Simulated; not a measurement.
Input (B3LYP-D3(BJ)/def2-TZVP):

Input:
```yaml
crystal:
  periodic: [false, false, false]
  atoms:
    - {symbol: Sc, position_ang: [0.02475650, 0.00735441, -0.01054380]}
    - {symbol: I, position_ang: [-0.19561666, 2.14315632, -1.75675948]}
    - {symbol: I, position_ang: [0.24586645, -2.12784755, 1.73618775]}
basis:
  gaussian:
    orbitals: def2-TZVP
hamiltonian:
  xc: b3lyp
  dispersion: d3bj
total_charge: 1
relax: {f_tol: 0.002, max_steps: 150}
```

Output:

```
Functional definition: B3LYP
integrals: 0.13 GiB planned
1465 factors; integrals over basis functions are off by at most 2.8e-4 eV
mean field: 0.79 GiB planned
mean field evaluation 1: about -36899.2477 eV, gradient 3.3e1 eV
mean field evaluation 2: about -36406.5996 eV, gradient 4.6e2 eV
mean field evaluation 4: about -36721.9843 eV, gradient 2.9e2 eV
mean field evaluation 8: about -36903.1760 eV, gradient 1.8e-2 eV
mean field -36903.18187907 eV, -1356.1669201806 hartree, gradient 2.2e-5 eV, S^2 0.000000; 0 other end points of the search recorded, 0 dependent functions left out
the calculation of the forces begins
reference -36903.18210137 eV, -1356.1669283500 hartree; 35, 35 occupied and 110, 110 virtual orbitals, 1465 factors
relax step   1: F+E_penalty+E_count = -36903.37247298 eV  Δ(F+E_penalty+E_count) = +0.000e0 eV  max|allowed force component| = 1.250e0 eV/Å  Δτ_max = 0.0000 Å  (56 SCF iters, accepted)
these checks for a lower state are left out or cut short: starts, cluster_reference, orbital_swaps, neighbouring_geometries, increment
integrals: 0.13 GiB planned
1465 factors; integrals over basis functions are off by at most 3.9e-4 eV
mean field: 0.79 GiB planned
mean field evaluation 16: about -36903.4793 eV, gradient 2.2e-1 eV
mean field -36903.48170741 eV, -1356.1779386691 hartree, gradient 1.5e-5 eV, S^2 0.000000; 0 other end points of the search recorded, 0 dependent functions left out
the calculation of the forces begins
reference -36903.48192460 eV, -1356.1779466504 hartree; 35, 35 occupied and 110, 110 virtual orbitals, 1465 factors
relax step   2: F+E_penalty+E_count = -36903.68334391 eV  Δ(F+E_penalty+E_count) = -3.109e-1 eV  max|allowed force component| = 1.968e-1 eV/Å  Δτ_max = 0.1950 Å  (35 SCF iters, accepted)
these checks for a lower state are left out or cut short: starts, cluster_reference, orbital_swaps, neighbouring_geometries, increment
integrals: 0.13 GiB planned
1465 factors; integrals over basis functions are off by at most 3.7e-4 eV
mean field: 0.79 GiB planned
mean field -36903.48772568 eV, -1356.1781598364 hartree, gradient 6.8e-5 eV, S^2 0.000000; 0 other end points of the search recorded, 0 dependent functions left out
the calculation of the forces begins
reference -36903.48794344 eV, -1356.1781678388 hartree; 35, 35 occupied and 110, 110 virtual orbitals, 1465 factors
relax step   3: F+E_penalty+E_count = -36903.68766741 eV  Δ(F+E_penalty+E_count) = -4.324e-3 eV  max|allowed force component| = 6.695e-2 eV/Å  Δτ_max = 0.0265 Å  (32 SCF iters, accepted)
these checks for a lower state are left out or cut short: starts, cluster_reference, orbital_swaps, neighbouring_geometries, increment
integrals: 0.13 GiB planned
1465 factors; integrals over basis functions are off by at most 3.8e-4 eV
mean field: 0.79 GiB planned
mean field evaluation 32: about -36903.4879 eV, gradient 1.6e-5 eV
mean field -36903.48789740 eV, -1356.1781661470 hartree, gradient 6.9e-5 eV, S^2 0.000000; 0 other end points of the search recorded, 0 dependent functions left out
the calculation of the forces begins
reference -36903.48811501 eV, -1356.1781741438 hartree; 35, 35 occupied and 110, 110 virtual orbitals, 1465 factors
relax step   4: F+E_penalty+E_count = -36903.68827381 eV  Δ(F+E_penalty+E_count) = -6.064e-4 eV  max|allowed force component| = 8.407e-4 eV/Å  Δτ_max = 0.0069 Å  (31 SCF iters, accepted)
these checks for a lower state are left out or cut short: starts, cluster_reference, orbital_swaps, neighbouring_geometries, increment
integrals: 0.13 GiB planned
1465 factors; integrals over basis functions are off by at most 3.8e-4 eV
mean field: 0.79 GiB planned
mean field -36903.48789413 eV, -1356.1781660269 hartree, gradient 3.4e-5 eV, S^2 0.000000; 0 other end points of the search recorded, 0 dependent functions left out
the calculation of the forces begins
reference -36903.48811174 eV, -1356.1781740236 hartree; 35, 35 occupied and 110, 110 virtual orbitals, 1465 factors
relax step   5: F+E_penalty+E_count = -36903.68827487 eV  Δ(F+E_penalty+E_count) = -1.058e-6 eV  max|allowed force component| = 1.051e-3 eV/Å  Δτ_max = 0.0005 Å  (24 SCF iters, accepted)
these checks for a lower state are left out or cut short: starts, cluster_reference, orbital_swaps, neighbouring_geometries, increment
integrals: 0.13 GiB planned
1465 factors; integrals over basis functions are off by at most 3.8e-4 eV
mean field: 0.79 GiB planned
[...]
mean field -36903.48789612 eV, -1356.1781660999 hartree, gradient 4.6e-5 eV, S^2 0.000000; 0 other end points of the search recorded, 0 dependent functions left out
the calculation of the forces begins
reference -36903.48811372 eV, -1356.1781740966 hartree; 35, 35 occupied and 110, 110 virtual orbitals, 1465 factors
relax step   6: F+E_penalty+E_count = -36903.68827709 eV  Δ(F+E_penalty+E_count) = -2.216e-6 eV  max|allowed force component| = 1.559e-3 eV/Å  Δτ_max = 0.0008 Å  (24 SCF iters, accepted)
these checks for a lower state are left out or cut short: starts, cluster_reference, orbital_swaps, neighbouring_geometries, increment
integrals: 0.13 GiB planned
1465 factors; integrals over basis functions are off by at most 3.8e-4 eV
mean field: 0.79 GiB planned
mean field -36903.48790831 eV, -1356.1781665478 hartree, gradient 1.9e-5 eV, S^2 0.000000; 0 other end points of the search recorded, 0 dependent functions left out
the calculation of the forces begins
reference -36903.48812591 eV, -1356.1781745445 hartree; 35, 35 occupied and 110, 110 virtual orbitals, 1465 factors
relax step   7: F+E_penalty+E_count = -36903.68828928 eV  Δ(F+E_penalty+E_count) = -1.219e-5 eV  max|allowed force component| = 3.127e-3 eV/Å  Δτ_max = 0.0024 Å  (29 SCF iters, accepted)
these checks for a lower state are left out or cut short: starts, cluster_reference, orbital_swaps, neighbouring_geometries, increment
integrals: 0.13 GiB planned
1465 factors; integrals over basis functions are off by at most 3.8e-4 eV
mean field: 0.79 GiB planned
mean field -36903.48795711 eV, -1356.1781683414 hartree, gradient 1.7e-5 eV, S^2 0.000000; 0 other end points of the search recorded, 0 dependent functions left out
the calculation of the forces begins
reference -36903.48817472 eV, -1356.1781763381 hartree; 35, 35 occupied and 110, 110 virtual orbitals, 1465 factors
relax step   8: F+E_penalty+E_count = -36903.68833785 eV  Δ(F+E_penalty+E_count) = -4.857e-5 eV  max|allowed force component| = 6.242e-3 eV/Å  Δτ_max = 0.0048 Å  (29 SCF iters, accepted)
these checks for a lower state are left out or cut short: starts, cluster_reference, orbital_swaps, neighbouring_geometries, increment
integrals: 0.13 GiB planned
1465 factors; integrals over basis functions are off by at most 3.8e-4 eV
mean field: 0.79 GiB planned
mean field evaluation 64: about -36903.4882 eV, gradient 6.8e-5 eV
mean field -36903.48815850 eV, -1356.1781757422 hartree, gradient 6.8e-5 eV, S^2 0.000000; 0 other end points of the search recorded, 0 dependent functions left out
the calculation of the forces begins
reference -36903.48837609 eV, -1356.1781837383 hartree; 35, 35 occupied and 110, 110 virtual orbitals, 1465 factors
relax step   9: F+E_penalty+E_count = -36903.68858742 eV  Δ(F+E_penalty+E_count) = -2.496e-4 eV  max|allowed force component| = 1.398e-2 eV/Å  Δτ_max = 0.0116 Å  (32 SCF iters, accepted)
these checks for a lower state are left out or cut short: starts, cluster_reference, orbital_swaps, neighbouring_geometries, increment
integrals: 0.13 GiB planned
1465 factors; integrals over basis functions are off by at most 4.0e-4 eV
mean field: 0.79 GiB planned
mean field -36903.49007998 eV, -1356.1782463553 hartree, gradient 2.4e-5 eV, S^2 0.000000; 0 other end points of the search recorded, 0 dependent functions left out
the calculation of the forces begins
reference -36903.49029751 eV, -1356.1782543495 hartree; 35, 35 occupied and 110, 110 virtual orbitals, 1465 factors
relax step  10: F+E_penalty+E_count = -36903.69067041 eV  Δ(F+E_penalty+E_count) = -2.083e-3 eV  max|allowed force component| = 3.939e-2 eV/Å  Δτ_max = 0.0374 Å  (35 SCF iters, accepted)
these checks for a lower state are left out or cut short: starts, cluster_reference, orbital_swaps, neighbouring_geometries, increment
integrals: 0.13 GiB planned
1465 factors; integrals over basis functions are off by at most 4.3e-4 eV
mean field: 0.79 GiB planned
mean field -36903.52278874 eV, -1356.1794483800 hartree, gradient 2.3e-5 eV, S^2 0.000000; 0 other end points of the search recorded, 0 dependent functions left out
the calculation of the forces begins
reference -36903.52300690 eV, -1356.1794563971 hartree; 35, 35 occupied and 110, 110 virtual orbitals, 1465 factors
relax step  11: F+E_penalty+E_count = -36903.72429448 eV  Δ(F+E_penalty+E_count) = -3.362e-2 eV  max|allowed force component| = 1.229e-1 eV/Å  Δτ_max = 0.1717 Å  (40 SCF iters, accepted)
these checks for a lower state are left out or cut short: starts, cluster_reference, orbital_swaps, neighbouring_geometries, increment
integrals: 0.13 GiB planned
1465 factors; integrals over basis functions are off by at most 4.2e-4 eV
mean field: 0.79 GiB planned
mean field -36903.59585943 eV, -1356.1821336782 hartree, gradient 9.4e-6 eV, S^2 0.000000; 0 other end points of the search recorded, 0 dependent functions left out
the calculation of the forces begins
reference -36903.59607904 eV, -1356.1821417489 hartree; 35, 35 occupied and 110, 110 virtual orbitals, 1465 factors
relax step  12: F+E_penalty+E_count = -36903.80065126 eV  Δ(F+E_penalty+E_count) = -7.636e-2 eV  max|allowed force component| = 2.230e-1 eV/Å  Δτ_max = 0.1984 Å  (41 SCF iters, accepted)
these checks for a lower state are left out or cut short: starts, cluster_reference, orbital_swaps, neighbouring_geometries, increment
integrals: 0.13 GiB planned
1465 factors; integrals over basis functions are off by at most 3.8e-4 eV
mean field: 0.79 GiB planned
mean field evaluation 96: about -36903.6783 eV, gradient 1.6e-4 eV
mean field -36903.67834990 eV, -1356.1851651472 hartree, gradient 1.4e-5 eV, S^2 0.000000; 0 other end points of the search recorded, 0 dependent functions left out
the calculation of the forces begins
reference -36903.67857064 eV, -1356.1851732591 hartree; 35, 35 occupied and 110, 110 virtual orbitals, 1465 factors
relax step  13: F+E_penalty+E_count = -36903.88942453 eV  Δ(F+E_penalty+E_count) = -8.877e-2 eV  max|allowed force component| = 2.536e-1 eV/Å  Δτ_max = 0.1828 Å  (40 SCF iters, accepted)
these checks for a lower state are left out or cut short: starts, cluster_reference, orbital_swaps, neighbouring_geometries, increment
integrals: 0.13 GiB planned
1465 factors; integrals over basis functions are off by at most 3.9e-4 eV
mean field: 0.79 GiB planned
mean field -36903.74571746 eV, -1356.1876408593 hartree, gradient 1.6e-5 eV, S^2 0.000000; 0 other end points of the search recorded, 0 dependent functions left out
the calculation of the forces begins
reference -36903.74593809 eV, -1356.1876489674 hartree; 35, 35 occupied and 110, 110 virtual orbitals, 1465 factors
relax step  14: F+E_penalty+E_count = -36903.96779863 eV  Δ(F+E_penalty+E_count) = -7.837e-2 eV  max|allowed force component| = 3.369e-1 eV/Å  Δτ_max = 0.1954 Å  (39 SCF iters, accepted)
these checks for a lower state are left out or cut short: starts, cluster_reference, orbital_swaps, neighbouring_geometries, increment
integrals: 0.13 GiB planned
1465 factors; integrals over basis functions are off by at most 4.1e-4 eV
mean field: 0.79 GiB planned
mean field -36903.75793455 eV, -1356.1880898292 hartree, gradient 1.4e-5 eV, S^2 0.000000; 0 other end points of the search recorded, 0 dependent functions left out
the calculation of the forces begins
reference -36903.75815481 eV, -1356.1880979237 hartree; 35, 35 occupied and 110, 110 virtual orbitals, 1465 factors
relax step  15: F+E_penalty+E_count = -36903.98367501 eV  Δ(F+E_penalty+E_count) = -1.588e-2 eV  max|allowed force component| = 2.553e-1 eV/Å  Δτ_max = 0.0426 Å  (35 SCF iters, accepted)
these checks for a lower state are left out or cut short: starts, cluster_reference, orbital_swaps, neighbouring_geometries, increment
integrals: 0.14 GiB planned
1465 factors; integrals over basis functions are off by at most 4.3e-4 eV
mean field: 0.80 GiB planned
mean field -36903.76569077 eV, -1356.1883748651 hartree, gradient 2.5e-5 eV, S^2 0.000000; 0 other end points of the search recorded, 0 dependent functions left out
the calculation of the forces begins
reference -36903.76590997 eV, -1356.1883829205 hartree; 35, 35 occupied and 110, 110 virtual orbitals, 1465 factors
relax step  16: F+E_penalty+E_count = -36904.00170933 eV  Δ(F+E_penalty+E_count) = -1.803e-2 eV  max|allowed force component| = 1.472e-2 eV/Å  Δτ_max = 0.1117 Å  (34 SCF iters, accepted)
these checks for a lower state are left out or cut short: starts, cluster_reference, orbital_swaps, neighbouring_geometries, increment
integrals: 0.14 GiB planned
1465 factors; integrals over basis functions are off by at most 4.3e-4 eV
mean field: 0.80 GiB planned
mean field evaluation 128: about -36903.7661 eV, gradient 7.8e-4 eV
mean field -36903.76610391 eV, -1356.1883900477 hartree, gradient 1.5e-5 eV, S^2 0.000000; 0 other end points of the search recorded, 0 dependent functions left out
the calculation of the forces begins
reference -36903.76632313 eV, -1356.1883981037 hartree; 35, 35 occupied and 110, 110 virtual orbitals, 1465 factors
relax step  17: F+E_penalty+E_count = -36904.00176955 eV  Δ(F+E_penalty+E_count) = -6.022e-5 eV  max|allowed force component| = 1.182e-3 eV/Å  Δτ_max = 0.0046 Å  (28 SCF iters, accepted)
integrals: 0.14 GiB planned
1465 factors; integrals over basis functions are off by at most 4.3e-4 eV
mean field: 0.80 GiB planned
mean field -36903.76610391 eV, -1356.1883900477 hartree, gradient 1.5e-5 eV, S^2 0.000000; 1 other end points of the search recorded, 0 dependent functions left out
the calculation of the forces begins
reference -36903.76632313 eV, -1356.1883981037 hartree; 35, 35 occupied and 110, 110 virtual orbitals, 1465 factors
Total energy: -36904.00198876 eV, -1356.1970586561 hartree
Atom 0 at    -0.608454    -0.452176    -0.492450 Å, force     0.001182     0.000859     0.000899 eV/Å
Atom 1 at     0.169767     1.901097    -1.129926 Å, force    -0.000630    -0.000054    -0.000757 eV/Å
Atom 2 at     0.513693    -1.426258     1.591261 Å, force    -0.000552    -0.000805    -0.000143 eV/Å
Dipole moment:    -0.930257    -0.675133    -0.707951 e Å
```

The spin state was set by rule; other spins were not relaxed.
